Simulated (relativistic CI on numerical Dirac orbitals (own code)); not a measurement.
# One change at a time: Fl50+

Base calculation: Dirac-Coulomb-Breit CI, orbitals from a KLI potential per configuration, model QED (radiative potential, 1s self-energy scaled to tabulated hydrogen-like ionisation energies up to Z = 110 and extrapolated), unscaled Slater integrals.

Configurations in the expansion (outside the closed core [Kr] 4d10): 4f14 5s2 5p2, 4f14 5s2 5p 5d, 4f14 5s 5p3, 4f14 5s2 5d2, 4f14 5p4, 4f14 5s2 5p 5f, 4f14 5s 5p2 5d, 4f14 5s2 5p 5g, 4f14 5s2 5f2, 4f14 5s 5p2 5f, 4f14 5p2 5d2, 4f12 5s2 5p4, 4f14 5s2 5d 5f, 4f14 5s 5p2 5g, 4f14 5s2 5p 6s, 4f14 5s2 5g2. Levels of other configurations are missing.

Variants: (1) valence Slater integrals scaled by 0.9; (2) configuration mixing switched off; (3) QED terms removed. Shifts of the energy above 4f14 5s2 5p2 3P_0, in eV, for the lowest level and the first level of each name with at least 55 % of one term (blank where a level changes its place among those of its configuration and J or its character, or is not in the variant):

```tsv
Level	Base	Δ(1)	Δ(2)	Δ(3)
4f14 5s2 5p2 3P_0	0.000	0.000	0.000	0.000
4f14 5s2 5p2 3P_1	301.925	+0.526	+0.270	+0.086
4f14 5s2 5p2 1D_2	305.534	+0.186	+0.518	+0.087
4f14 5s2 5p 5d 3F°_2	479.023	+0.887	-0.378	+0.720
4f14 5s2 5p2 3P_2	610.526	+0.590	+1.506	+0.187
4f14 5s2 5p2 1S_0	619.034	-0.227	+1.907	+0.185
4f14 5s 5p3 3D°_3	725.499	+0.791	+0.592	+2.034
4f14 5s 5p3 3P°_0	730.397	+0.322	+0.720	+2.022
4f14 5s 5p3 1D°_2	739.213	-0.481	+1.271	+2.007
4f14 5s2 5p 5f 3G_3	751.539	+0.578	+0.355	+0.772
4f14 5s2 5p 5d 3P°_0	797.047	-0.221	-1.897	+0.834
4f14 5s2 5p 5d 3P°_1	797.566	-0.192	-0.802	+0.824
4f14 5s2 5p 5d 3F°_4	836.566	+1.028	-0.419	+0.718
4f14 5s2 5p 5d 3D°_3	854.043	-0.834	-1.252	+0.733
```

At this charge energies of transitions that change n are usually good to better than 1 %, and those within a shell (Δn = 0) to a few per cent.

Ionisation energy from the two ground configurations alone: base 2479.03 eV; QED terms removed 2479.64 eV.

LS names give the leading component of a level, which can be under half, so a name can repeat, a term be missing and a line seem to break the LS rules.

Run times: 4 timed runs behind this took 0.76 to 0.94 s of wall time each, on one thread (processor not recorded).
